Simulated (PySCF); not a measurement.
Compound: cyclo-(Cl2SnCH2)2, C2H4Cl4Sn2.
Bonds: Sn1–Cl2, Sn1–Cl3, Sn1–C4, Sn1–C8, C4–Sn5, Sn5–Cl6, Sn5–Cl7, Sn5–C8. Hydrogens: H9, H10 on C4; H11, H12 on C8.

Computed by this run: PBE0-D3(BJ)/def2-SVP geometry optimisation, gas phase, def2 core potentials past Kr (PySCF); density fitting, grid level 1; the optimiser is geomeTRIC in internal coordinates, started from a GFN2-xTB structure with every atom displaced at random (about 0.03 Å).

At the end of the run (lengths in Å): Sn1–C4 2.168, C4–H9 1.100, C8–H12 1.100, Sn1–Cl2 2.338, Sn5–Cl6 2.338, Sn1–C8 2.169, C4–H10 1.099, Cl2–Sn1–Cl3 110.5°, Cl6–Sn5–Cl7 110.5°, Sn1–C4–Sn5 88.9°, Cl2–Sn1–C4 113.1°, Cl2–Sn1–C4–Sn5 -115°, Cl2–Sn1–C8–Sn5 116°, Sn1–C4–Sn5–Cl6 -116°, H9–C4–Sn1–Cl2 129°, H11–C8–Sn5–C4 -116°.

Question: These geometries were met on the way; a selection of coordinates is given. Order them by energy above the end point, lowest first.
A. Sn1–C4 2.170, C4–H9 1.097, C8–H12 1.103, Sn1–Cl2 2.342, Sn5–Cl6 2.342, Sn1–C8 2.179, C4–H10 1.101, Cl2–Sn1–Cl3 108.8°, Cl6–Sn5–Cl7 109.5°, Sn1–C4–Sn5 89.4°, Cl2–Sn1–C4 112.7°, Cl2–Sn1–C4–Sn5 -116°, Cl2–Sn1–C8–Sn5 116°, Sn1–C4–Sn5–Cl6 -116°, H9–C4–Sn1–Cl2 127°, H11–C8–Sn5–C4 -115°
B. Sn1–C4 2.168, C4–H9 1.098, C8–H12 1.099, Sn1–Cl2 2.342, Sn5–Cl6 2.344, Sn1–C8 2.179, C4–H10 1.101, Cl2–Sn1–Cl3 107.4°, Cl6–Sn5–Cl7 109.1°, Sn1–C4–Sn5 89.5°, Cl2–Sn1–C4 112.3°, Cl2–Sn1–C4–Sn5 -117°, Cl2–Sn1–C8–Sn5 117°, Sn1–C4–Sn5–Cl6 -115°, H9–C4–Sn1–Cl2 125°, H11–C8–Sn5–C4 -114°
C. Sn1–C4 2.275, C4–H9 1.179, C8–H12 1.040, Sn1–Cl2 2.394, Sn5–Cl6 2.300, Sn1–C8 2.199, C4–H10 1.077, Cl2–Sn1–Cl3 105.2°, Cl6–Sn5–Cl7 108.2°, Sn1–C4–Sn5 87.1°, Cl2–Sn1–C4 111.9°, Cl2–Sn1–C4–Sn5 -119°, Cl2–Sn1–C8–Sn5 117°, Sn1–C4–Sn5–Cl6 -116°, H9–C4–Sn1–Cl2 122°, H11–C8–Sn5–C4 -112°

Answer: A (0.009 eV), B (0.040 eV), C (0.354 eV).

| step | E above end (eV) | rms distance from the end, all atoms (Å) | largest force (eV/Å) | rms shift of all bonds from the end (Å) |
| --- | --- | --- | --- | --- |
| 2 | 0.009 | 0.027 | 0.292 | 0.004 |
| 1 | 0.040 | 0.043 | 0.635 | 0.008 |
| 0 | 0.354 | 0.078 | 3.300 | 0.048 |

Rows stand in the order of the answer.

The PBE0-D3(BJ)/def2-SVP geometry optimisation behind this (12 atoms in its input) took 7.4 min (wall time) on one thread of Intel Xeon at 2.5 GHz, with a peak memory of 0.85 GiB. The host was shared, so the time is rough.
